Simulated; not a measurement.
Pa3+, 88 electrons, occupied as [Rn] 5f2.

Calculated with a radial shooting solver on a logarithmic mesh with Libxc functionals: Dirac Kohn-Sham, RPBE, spin-unpolarised, spherical densities, finite nucleus; open shells are shared between the two j in proportion to 2j + 1; Fermi nuclear charge, rms radius 5.6995 fm.

Energy parts (hartree):
| part | energy |
|---|---|
| total | -27285.7644 |
| kinetic | 33180.2940 |
| electron-nucleus | -70127.6153 |
| Hartree | 10130.5633 |
| exchange-correlation | -469.0064 |

Orbitals (lengths in bohr, moments of r in powers of bohr; <r^-3> diverges for s and p1/2):
| orbital | occ. | eigenvalue (hartree) | <r^-3> | small-component weight |
|---|---|---|---|---|
| 1s1/2 | 2 | -4139.978 | - | 1.24e-01 |
| 2s1/2 | 2 | -770.7044 | - | 2.92e-02 |
| 2p1/2 | 2 | -743.5927 | - | 2.93e-02 |
| 2p3/2 | 4 | -610.3860 | 33950 | 2.49e-02 |
| 3s1/2 | 2 | -194.4045 | - | 1.00e-02 |
| 3p1/2 | 2 | -181.9310 | - | 9.96e-03 |
| 3p3/2 | 4 | -151.3306 | 8381 | 8.66e-03 |
| 3d3/2 | 4 | -131.2518 | 1490 | 8.56e-03 |
| 3d5/2 | 6 | -125.0052 | 1154 | 8.23e-03 |
| 4s1/2 | 2 | -49.76001 | - | 3.61e-03 |
| 4p1/2 | 2 | -44.12928 | - | 3.51e-03 |
| 4p3/2 | 4 | -36.19839 | 2196 | 3.01e-03 |
| 4d3/2 | 4 | -27.14103 | 364.8 | 2.80e-03 |
| 4d5/2 | 6 | -25.67740 | 275.1 | 2.68e-03 |
| 4f5/2 | 6 | -13.78712 | 67.25 | 2.34e-03 |
| 4f7/2 | 8 | -13.40983 | 63.02 | 2.29e-03 |
| 5s1/2 | 2 | -11.57518 | - | 1.14e-03 |
| 5p1/2 | 2 | -9.40777 | - | 1.05e-03 |
| 5p3/2 | 4 | -7.56489 | 508.1 | 8.80e-04 |
| 5d3/2 | 4 | -4.38155 | 69.01 | 6.91e-04 |
| 5d5/2 | 6 | -4.10958 | 51.33 | 6.54e-04 |
| 5f5/2 | 0.857143 | -0.89923 | 5.231 | 2.77e-04 |
| 5f7/2 | 1.14286 | -0.87159 | 4.781 | 2.65e-04 |
| 6s1/2 | 2 | -2.47832 | - | 2.77e-04 |
| 6p1/2 | 2 | -1.85331 | - | 2.23e-04 |
| 6p3/2 | 4 | -1.54351 | 83.34 | 1.77e-04 |
| 6d3/2 | 0 | -0.81881 | 7.211 | 9.42e-05 |
| 6d5/2 | 0 | -0.79064 | 5.334 | 8.86e-05 |
| 7s1/2 | 0 | -0.78720 | - | 6.19e-05 |

The highest occupied level is 5f7/2 at -23.717 eV. The electron density at the nucleus is 5.728e+06 e/bohr^3. The density falls to 0.001 e/bohr^3 at r = 3.66 bohr. Summed over all electrons, <r^2> = 52.29 bohr^2, which gives a Langevin (diamagnetic) susceptibility term of -41.4 x 10^-6 cm^3/mol.

Time and hardware: the run behind this needed 0.45 s (wall time) on one thread (processor not recorded).
